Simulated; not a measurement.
Someone proposes this structure and relaxes it. C3H2, drawn as [C]=C=C.

```xyz
5

C      0.7354    -0.0037     0.0537
C     -0.5637     0.0029    -0.0411
C      2.0345    -0.0103     0.1484
H     -1.0978     0.9420    -0.0880
H     -1.1084    -0.9309    -0.0729
```
Charge 0, spin multiplicity 1.

Q: What does the optimisation end at, by PBE-D3(BJ)/def2-TZVP, restricted?

A: After 5 energy evaluations the energy has fallen by 0.99 kcal/mol and the intended bonds are there. The end point (C2v): minimum.

Final geometry:
```xyz
5

C      0.7680    -0.0039     0.0560
C     -0.5585     0.0028    -0.0407
C      2.0570    -0.0104     0.1502
H     -1.1280     0.9385    -0.0902
H     -1.1385    -0.9271    -0.0751
```

Another start of this set ends 14.7 kcal/mol lower at this level (bonds 3 C–C, 2 C–H; C2v). Bonds are judged by distance (1.2 times the sum of covalent radii, 1.32 for bridging hydrogen, 1.5 where pieces are held stiffly; atoms across a flat four-ring of two O, N, S or halogen bridges, and doubly bridged s-block atoms, are not joined).
